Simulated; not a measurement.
The rutherfordium ion Rf+, configuration [Rn] 5f13 6d1 7s2 7p1 (not the ground configuration).

All-electron calculation, scalar-relativistic Kohn-Sham, r2SCAN, spin-polarised, spherical densities, finite nucleus; open shells are filled with parallel spins first (spin-orbit coupling, left out, can overturn this in heavy ions); meta-GGA in the generalised Kohn-Sham scheme; Fermi nuclear charge, rms radius 5.95 fm (estimated from 0.836 A^(1/3) + 0.57 fm). Program: a radial shooting solver on a logarithmic mesh with Libxc functionals.

Energy parts (eV):
| part | energy |
|---|---|
| total | -1046674.08 |
| kinetic | 1309233.02 |
| electron-nucleus | -2719777.80 |
| Hartree | 379971.67 |
| exchange-correlation | -16100.98 |

Orbitals (lengths in bohr, moments of r in powers of bohr; r(max) is where P^2 peaks):
| orbital | occ. | eigenvalue (eV) | <1/r> | r(max) |
|---|---|---|---|---|
| 1s up | 1 | -157827.5 | 156.3 | 0.006350 |
| 1s down | 1 | -157827.5 | 156.3 | 0.006350 |
| 2s up | 1 | -31071.41 | 36.95 | 0.03946 |
| 2s down | 1 | -31071.37 | 36.95 | 0.03946 |
| 2p up | 3 | -24483.43 | 28.36 | 0.03520 |
| 2p down | 3 | -24483.39 | 28.36 | 0.03520 |
| 3s up | 1 | -8174.795 | 13.41 | 0.1129 |
| 3s down | 1 | -8174.527 | 13.41 | 0.1129 |
| 3p up | 3 | -6390.032 | 11.05 | 0.1190 |
| 3p down | 3 | -6389.737 | 11.06 | 0.1190 |
| 3d up | 5 | -5126.602 | 10.07 | 0.09809 |
| 3d down | 5 | -5126.357 | 10.07 | 0.09809 |
| 4s up | 1 | -2251.311 | 5.874 | 0.2502 |
| 4s down | 1 | -2251.167 | 5.873 | 0.2502 |
| 4p up | 3 | -1670.236 | 4.972 | 0.2737 |
| 4p down | 3 | -1670.152 | 4.971 | 0.2737 |
| 4d up | 5 | -1186.332 | 4.470 | 0.2762 |
| 4d down | 5 | -1186.216 | 4.470 | 0.2762 |
| 4f up | 7 | -710.6668 | 4.122 | 0.2353 |
| 4f down | 7 | -710.4259 | 4.122 | 0.2353 |
| 5s up | 1 | -549.1493 | 2.727 | 0.5064 |
| 5s down | 1 | -548.4071 | 2.729 | 0.5062 |
| 5p up | 3 | -361.7571 | 2.296 | 0.5700 |
| 5p down | 3 | -360.8075 | 2.297 | 0.5698 |
| 5d up | 5 | -192.0963 | 1.944 | 0.6313 |
| 5d down | 5 | -191.0444 | 1.945 | 0.6310 |
| 6s up | 1 | -95.7444 | 1.185 | 1.043 |
| 6s down | 1 | -94.7670 | 1.185 | 1.043 |
| 6p up | 3 | -49.8085 | 0.9164 | 1.264 |
| 6p down | 3 | -48.7867 | 0.9177 | 1.263 |
| 5f up | 7 | -36.0530 | 1.438 | 0.7358 |
| 5f down | 6 | -34.9639 | 1.439 | 0.7356 |
| 7s up | 1 | -15.6342 | 0.4352 | 2.553 |
| 7s down | 1 | -14.3841 | 0.4380 | 2.553 |
| 6d up | 1 | -13.6307 | 0.5814 | 1.751 |
| 6d down | 0 | -12.4062 | 0.5866 | 1.744 |
| 7p up | 1 | -8.2502 | 0.3219 | 3.416 |
| 7p down | 0 | -6.6570 | 0.3349 | 3.308 |

The highest occupied level is 7p up at -8.250 eV. The configuration is held as typed, so some empty levels lie below it. The spin density at the nucleus is -45.08 e/bohr^3 (1s -0.73, 2s -2.42, 3s -13.06, 4s 20.77, 5s -41.51, 6s 1.58, 7s -9.71). Spin moment in Bohr magnetons: 3. The electron density at the nucleus is 1.95e+07 e/bohr^3 (large components only). Summed over all electrons, <r^2> = 81.90 bohr^2, which gives a Langevin (diamagnetic) susceptibility term of -64.9 x 10^-6 cm^3/mol.

Run time: the calculation behind this needed 0.47 s (wall time) on one thread (processor not recorded).
